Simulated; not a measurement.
One change: `C[Si]1(Br)C=N1` becomes `Br[SiH]1C=N1`.

PBE0-D4/def2-TZVP geometries, multiplicity 1.

Scalar relativity is left out up to krypton. Spin–orbit coupling is left out; it splits and shifts lone-pair levels of the heavy atoms by tenths of an eV.

```
                                        property  `C[Si]1(Br)C=N1`
              LUMO energy (PBE0/def2-TZVPP) / eV             -0.92
             HOMO energy (B3LYP/def2-TZVPP) / eV             -6.44
size of the dipole moment (B3LYP/def2-TZVPP) / D              2.53
               HOMO energy (PBE/def2-TZVPP) / eV             -5.42
            HOMO–LUMO gap (PBE0/def2-TZVPP) / eV              5.73
           HOMO–LUMO gap (B3LYP/def2-TZVPP) / eV              5.28
```

Give the same properties after the change, and the shifts. (Estimate.)

The calculation gave: 
| property | `Br[SiH]1C=N1` | shift |
| --- | --- | --- |
| LUMO energy (PBE0/def2-TZVPP) / eV | -1.15 | -0.23 |
| HOMO energy (B3LYP/def2-TZVPP) / eV | -6.71 | -0.27 |
| size of the dipole moment (B3LYP/def2-TZVPP) / D | 1.83 | -0.70 |
| HOMO energy (PBE/def2-TZVPP) / eV | -5.71 | -0.29 |
| HOMO–LUMO gap (PBE0/def2-TZVPP) / eV | 5.78 | 0.05 |
| HOMO–LUMO gap (B3LYP/def2-TZVPP) / eV | 5.33 | 0.05 |

With PBE0 the HOMO falls by 0.29 eV and the LUMO falls by 0.23 eV, so the gap widens by about 0.06 eV. PBE moves the HOMO by -0.29 eV and ωB97M-V by -0.26 eV. The zero-point energy changes by -75.8 kJ/mol with -9 modes. Dipoles are sizes alone; their direction can turn.

Positive LUMOs are unbound, so they and the gaps depend on the basis.

B3LYP here is the variant with VWN-RPA as its local correlation; programs differ in this.

Wall times of runs on species here (6 to 9 atoms): PBE0-D4/def2-TZVPP single point (2 runs), 1.9 to 4.7 s each; B97M-V/def2-TZVPP single point (2 runs), 6 to 12 s each; wB97M-V/def2-TZVPP single point (2 runs), 6.5 to 15 s each; PBE0-D4/def2-TZVP relaxation (2 runs), 22 to 48 s each; PBE0-D4/def2-TZVP vibrational analysis (2 runs), 79 s to 2.6 min each. They ran on 2 to 4 threads of Arm Neoverse V1 or Intel Xeon Platinum 8559C. The hosts were shared, so the times are rough. The program was a development build.
